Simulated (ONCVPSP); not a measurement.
## Pseudopotential generation for Ce (Z = 58): ONCV, BLYP, scalar-relativistic.

Ce, optimised norm-conserving Vanderbilt (ONCV), made with ONCVPSP 4.0.1 (BLYP, scalar-relativistic). Core [Kr] 4d10, reference 4f1 5s2 5p6 5d1 6s1.75 6p0.25. Waves: 5s+6s: rc 2.15 bohr, ncon 4, nbas 7, qcut 4.3 1/bohr, 2 projectors; 5p+6p: rc 3.15 bohr, ncon 4, nbas 7, qcut 3.8 1/bohr, 2 projectors; 5d: rc 3.85 bohr, ncon 4, nbas 8, qcut 4.5 1/bohr, 2 projectors, debl 4 Ha; 4f: rc 1.45 bohr, ncon 4, nbas 9, qcut 10.9 1/bohr, 2 projectors, debl 3.1 Ha. Local part: polynomial inside 1.15 bohr (lpopt 4, dvloc0 0 Ha). Core correction: Teter function, fcfact 3.75, rcfact 1.25.

All-electron outer shells of the reference configuration (BLYP, scalar-relativistic, ld1.x):

```json
{"shell": "4p", "level (eV)": "-210.97", "outermost node (bohr)": "0.33", "outermost maximum (bohr)": "0.62"}
{"shell": "4d", "level (eV)": "-110.48", "outermost node (bohr)": "0.31", "outermost maximum (bohr)": "0.66"}
{"shell": "5s", "level (eV)": "-40.66", "outermost node (bohr)": "0.75", "outermost maximum (bohr)": "1.37"}
{"shell": "5p", "level (eV)": "-23.26", "outermost node (bohr)": "0.81", "outermost maximum (bohr)": "1.55"}
{"shell": "4f", "level (eV)": "-5.45", "outermost node (bohr)": "–", "outermost maximum (bohr)": "0.71"}
{"shell": "6s", "level (eV)": "-3.77", "outermost node (bohr)": "1.81", "outermost maximum (bohr)": "3.68"}
{"shell": "5d", "level (eV)": "-3.11", "outermost node (bohr)": "0.92", "outermost maximum (bohr)": "2.18"}
{"shell": "6p", "level (eV)": "-1.33", "outermost node (bohr)": "2.15", "outermost maximum (bohr)": "4.90"}
```

Results:

```
Cutoffs needed             : 53 Ha and 59 Ha (the cutoffs (Ha) at which the residual kinetic energy of the hardest occupied pseudo-wave falls to 1 and 0.1 mHa per electron)
Ghost test                 : ghosts flagged at negative energy: s at -1.49 eV; GHOST(+) flagged for p at 62.9 eV, d at 79.8 eV, d at 124.1 eV; a true bound ghost makes a file unfit for plane-wave use
Configuration tests        : 2 of 4 tests not solved or not reliable
rms error of d²Exc/dni dnj : 11.95 mHa without and 5.60 mHa with the model core
```

Generation and tests took about 8.4 s on one core of a shared server CPU.
